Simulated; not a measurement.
All-electron atom: neutral dubnium in [Rn] 5f14 6d3 7s2 (the NIST ground configuration). All-electron calculation, scalar-relativistic Kohn-Sham, PBE, spin-unpolarised, spherical densities, finite nucleus; Fermi nuclear charge, rms radius 5.96 fm (estimated from 0.836 A^(1/3) + 0.57 fm); hard spherical wall at 6 bohr. Program: a radial shooting solver on a logarithmic mesh with Libxc functionals.

Local quantities along the radius. ELF = 1/(1 + alpha^2) is the electron localisation function; alpha = (tau - tau_W)/tau_unif compares the Pauli kinetic energy density with that of the uniform gas. tau is taken from the large components.

r (bohr)     ELF    alpha
0.0004769  1.000  0.01242
0.0006412  1.000  0.01438
0.0008689  1.000  0.01721
0.001168   1.000  0.02120
0.001583   0.999  0.02743
0.002129   0.999  0.03723
0.002885   0.997  0.05473
0.003879   0.992  0.08701
0.005257   0.976   0.1564
0.007068   0.912   0.3105
0.009578   0.689   0.6713
0.01288    0.397    1.232
0.01745    0.358    1.338
0.02347    0.583   0.8464
0.03155    0.747   0.5817
0.04276    0.645   0.7426
0.05748    0.366    1.316
0.07791    0.498    1.004
0.1047     0.698   0.6573
0.142      0.435    1.139
0.1909     0.427    1.157
0.2587     0.709   0.6410
0.3478     0.445    1.118
0.4713     0.399    1.226
0.6337     0.641   0.7484
0.8588     0.493    1.014
1.155      0.483    1.035
1.552      0.454    1.097
2.104      0.289    1.568
2.829      0.366    1.317
3.833      0.399    1.228
5.154      0.071    3.631

On this mesh the ELF has minima near r = 0.015, 0.057, 0.16, 0.40, 2.1 bohr, which separate the shells, and maxima near 0.032 (0.75), 0.10 (0.70), 0.26 (0.71), 0.63 (0.64), 1.3 (0.50), 3.3 (0.43).

The run behind this took 0.25 s (wall time) on one thread of Arm Neoverse N1. The host was shared with other jobs.
